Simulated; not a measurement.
Program: an electronic-structure code.

Input file:

```yaml
crystal:
  periodic: [false, false, false]
  atoms:
    - { symbol: Ge, position_ang: [0.209734, -0.045094, 0.240755] }
    - { symbol: H, position_ang: [0.185763, 0.002493, 1.776532] }
    - { symbol: F, position_ang: [1.849175, -0.029261, -0.339736] }
    - { symbol: F, position_ang: [-0.52725, 1.384777, -0.420572] }
    - { symbol: Cl, position_ang: [-0.77832, -1.753515, -0.592178] }
basis:
  gaussian: { orbitals: def2-SVP }
hamiltonian:
  xc: pbe
neb:
  order_check: false
  images: 9
  f_tol: 0.05
  max_iterations: 8
  final_atoms:
    - { symbol: Cl, position_ang: [-0.80695089, -1.75708613, -0.98559864] }
    - { symbol: F, position_ang: [-0.41094137, 1.11145466, 0.07502745] }
    - { symbol: F, position_ang: [1.63858966, 0.0129469, 0.53445247] }
    - { symbol: H, position_ang: [1.11422378, 0.75722189, 0.17339515] }
    - { symbol: Ge, position_ang: [-0.59581918, -0.56513732, 0.86752458] }
  initial_path: idpp
```

Run as:

```bash
$ dft run input.yaml --threads 1 --pin off --max-ram 2048MiB --backend cpu --events-out ev --progress --plain --runs-dir out
```

Q: What does the program answer?

A: The program refused the input.

```
Error: 4 input errors — fix all and re-run
  1. invalid value for `neb.final_atoms`: atom 0 is Cl but atom 0 of crystal.atoms is Ge — the final endpoint must list the same atoms in the same order
  2. invalid value for `neb.final_atoms`: atom 1 is F but atom 1 of crystal.atoms is H — the final endpoint must list the same atoms in the same order
  3. invalid value for `neb.final_atoms`: atom 3 is H but atom 3 of crystal.atoms is F — the final endpoint must list the same atoms in the same order
  4. invalid value for `neb.final_atoms`: atom 4 is Ge but atom 4 of crystal.atoms is Cl — the final endpoint must list the same atoms in the same order
```

Cost: the PBE/def2-SVP path search behind this (5 atoms in its input) lasted 0.02 s of wall time on one thread of Arm Neoverse V1. The host was shared, so the time is rough. The program was a development build.
